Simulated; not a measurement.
CH₅BCl₂, closed shell: a relaxation.

The input file, in.yaml:

```yaml
crystal:
  periodic: [false, false, false]
  atoms:
    - {symbol: B, position_ang: [-0.943264, -0.010515, -0.108816]}
    - {symbol: H, position_ang: [-1.339014, -0.633529, 0.804259]}
    - {symbol: Cl, position_ang: [-1.179659, -0.903369, -1.651498]}
    - {symbol: Cl, position_ang: [-1.404175, 1.720851, 0.042978]}
    - {symbol: H, position_ang: [0.092438, -0.429693, 0.677805]}
    - {symbol: C, position_ang: [0.940226, 0.001196, 0.122496]}
    - {symbol: H, position_ang: [1.328368, 0.585909, 0.946142]}
    - {symbol: H, position_ang: [1.458072, -0.935172, -0.038487]}
    - {symbol: H, position_ang: [1.047108, 0.604322, -0.794779]}
basis:
  gaussian: {orbitals: def2-TZVP}
hamiltonian: {xc: pbe0, dispersion: d4}
relax: {f_tol: 0.005, max_steps: 200}
```

Launched with

```bash
dft run in.yaml --threads 4 --pin off --events-out ev --progress --plain --max-ram 9574MiB
```

What the program printed:

```
Functional definition: PBE0
  name "PBE0"
  cite "Adamo & Barone, J. Chem. Phys. 110, 6158 (1999) doi:10.1063/1.478522"
  cite "Perdew, Burke & Ernzerhof, Phys. Rev. Lett. 77, 3865 (1996) doi:10.1103/PhysRevLett.77.3865"
  parent pbe
  parameter a = 0.25
  parameter kappa = 0.804
  parameter beta = 0.06672455060314922
  exchange = (1 - a)*pbe_x(kappa = kappa, mu = beta*pi^2/3) + a*exact_x
  correlation = pbe_c(beta = beta)
1105 factors; their error is unknown
mean field evaluation 1: about -26827.2404 eV, gradient 4.4e1 eV
mean field evaluation 2: about -26826.1524 eV, gradient 4.7e1 eV
mean field evaluation 4: about -26831.6517 eV, gradient 2.1e0 eV
mean field evaluation 8: about -26831.6622 eV, gradient 1.8e-2 eV
mean field evaluation 16: about -26831.7296 eV, gradient 2.0e-5 eV
mean field -26831.72956227 eV, -986.0478742138 hartree, gradient 2.0e-5 eV, S^2 0.000000; 0 other end points of the search recorded, 0 dependent functions left out
the calculation of the forces begins
reference -26831.72959048 eV, -986.0478752508 hartree; 25, 25 occupied and 141, 141 virtual orbitals, 1105 factors
relax step   1: F+E_penalty+E_count = -26831.89482915 eV  Δ(F+E_penalty+E_count) = +0.000e0 eV  max|allowed force component| = 2.129e0 eV/Å  Δτ_max = 0.0000 Å  (27 SCF iters, accepted)
relax step   2: F+E_penalty+E_count = -26832.13693264 eV  Δ(F+E_penalty+E_count) = -2.421e-1 eV  max|allowed force component| = 1.545e0 eV/Å  Δτ_max = 0.1948 Å  (29 SCF iters, accepted)
relax step   3: F+E_penalty+E_count = -26832.34498154 eV  Δ(F+E_penalty+E_count) = -2.080e-1 eV  max|allowed force component| = 1.700e0 eV/Å  Δτ_max = 0.1184 Å  (30 SCF iters, accepted)
relax step   4: F+E_penalty+E_count = -26832.54953673 eV  Δ(F+E_penalty+E_count) = -2.046e-1 eV  max|allowed force component| = 1.808e0 eV/Å  Δτ_max = 0.1958 Å  (36 SCF iters, accepted)
relax step   5: F+E_penalty+E_count = -26832.72200362 eV  Δ(F+E_penalty+E_count) = -1.725e-1 eV  max|allowed force component| = 2.012e0 eV/Å  Δτ_max = 0.1945 Å  (30 SCF iters, accepted)
relax step   6: F+E_penalty+E_count = -26832.95366346 eV  Δ(F+E_penalty+E_count) = -2.317e-1 eV  max|allowed force component| = 1.714e0 eV/Å  Δτ_max = 0.2000 Å  (29 SCF iters, accepted)
relax step   7: F+E_penalty+E_count = -26833.06313659 eV  Δ(F+E_penalty+E_count) = -1.095e-1 eV  max|allowed force component| = 7.773e-1 eV/Å  Δτ_max = 0.1924 Å  (30 SCF iters, accepted)
relax step   8: F+E_penalty+E_count = -26833.05923533 eV  Δ(F+E_penalty+E_count) = +3.901e-3 eV  max|allowed force component| = 5.916e-1 eV/Å  Δτ_max = 0.1949 Å  (29 SCF iters, rejected (line search))
relax step   9: F+E_penalty+E_count = -26833.09149639 eV  Δ(F+E_penalty+E_count) = -2.836e-2 eV  max|allowed force component| = 2.694e-1 eV/Å  Δτ_max = 0.0930 Å  (29 SCF iters, accepted)
relax step  10: F+E_penalty+E_count = -26833.09770470 eV  Δ(F+E_penalty+E_count) = -6.208e-3 eV  max|allowed force component| = 9.214e-2 eV/Å  Δτ_max = 0.1000 Å  (27 SCF iters, accepted)
relax step  11: F+E_penalty+E_count = -26833.09894876 eV  Δ(F+E_penalty+E_count) = -1.244e-3 eV  max|allowed force component| = 7.472e-2 eV/Å  Δτ_max = 0.0360 Å  (30 SCF iters, accepted)
relax step  12: F+E_penalty+E_count = -26833.09942398 eV  Δ(F+E_penalty+E_count) = -4.752e-4 eV  max|allowed force component| = 7.687e-2 eV/Å  Δτ_max = 0.0559 Å  (29 SCF iters, accepted)
relax step  13: F+E_penalty+E_count = -26833.10005727 eV  Δ(F+E_penalty+E_count) = -6.333e-4 eV  max|allowed force component| = 2.658e-3 eV/Å  Δτ_max = 0.0233 Å  (29 SCF iters, accepted)
relax step  14: F+E_penalty+E_count = -26833.10013828 eV  Δ(F+E_penalty+E_count) = -8.101e-5 eV  max|allowed force component| = 1.024e-2 eV/Å  Δτ_max = 0.0227 Å  (29 SCF iters, accepted)
relax step  15: F+E_penalty+E_count = -26833.10015554 eV  Δ(F+E_penalty+E_count) = -1.726e-5 eV  max|allowed force component| = 8.239e-3 eV/Å  Δτ_max = 0.0086 Å  (24 SCF iters, accepted)
relax step  16: F+E_penalty+E_count = -26833.10015990 eV  Δ(F+E_penalty+E_count) = -4.356e-6 eV  max|allowed force component| = 7.861e-3 eV/Å  Δτ_max = 0.0026 Å  (21 SCF iters, accepted)
relax step  17: F+E_penalty+E_count = -26833.10016594 eV  Δ(F+E_penalty+E_count) = -6.042e-6 eV  max|allowed force component| = 8.559e-3 eV/Å  Δτ_max = 0.0047 Å  (23 SCF iters, accepted)
relax step  18: F+E_penalty+E_count = -26833.10017077 eV  Δ(F+E_penalty+E_count) = -4.836e-6 eV  max|allowed force component| = 6.069e-3 eV/Å  Δτ_max = 0.0015 Å  (22 SCF iters, accepted)
relax step  19: F+E_penalty+E_count = -26833.10018169 eV  Δ(F+E_penalty+E_count) = -1.092e-5 eV  max|allowed force component| = 5.756e-4 eV/Å  Δτ_max = 0.0059 Å  (30 SCF iters, accepted)
relax step  20: F+E_penalty+E_count = -26833.10018361 eV  Δ(F+E_penalty+E_count) = -1.916e-6 eV  max|allowed force component| = 3.194e-3 eV/Å  Δτ_max = 0.0079 Å  (30 SCF iters, accepted)
Total energy: -26833.10021566 eV, -986.0982447970 hartree
Atom 0 at    -1.969829     0.023237    -0.296903 Å, force    -0.000549    -0.001517     0.002375 eV/Å
Atom 1 at    -2.094478    -0.624740     0.689559 Å, force     0.000113     0.000406    -0.000680 eV/Å
Atom 2 at    -1.778249    -0.770942    -1.826490 Å, force     0.000646    -0.001876    -0.002222 eV/Å
Atom 3 at    -1.994581     1.754161    -0.195131 Å, force     0.000237     0.002843     0.000802 eV/Å
Atom 4 at     0.755856    -0.518489     0.903729 Å, force     0.000333     0.001009    -0.001520 eV/Å
Atom 5 at     1.567023    -0.075850     0.324990 Å, force    -0.003194    -0.001109     0.001237 eV/Å
Atom 6 at     2.112947     0.628019     0.952247 Å, force     0.001071     0.000683    -0.000131 eV/Å
Atom 7 at     2.239307    -0.864158    -0.011939 Å, force     0.001089    -0.000008    -0.000580 eV/Å
Atom 8 at     1.162104     0.448763    -0.539962 Å, force     0.000255    -0.000431     0.000719 eV/Å
Dipole moment:     0.015817    -0.050337     0.079992 e Å

[the SCF lines of later steps are left out]
```

The lines “mean field evaluation” count trial sets of orbitals through the whole run, from several starts and some on an approximate energy, so they need not fall steadily or lie above the final value.

Hardware: 4 CPU threads of a Oxide Virtual Turin-like, shared host. Wall time about 44 s.
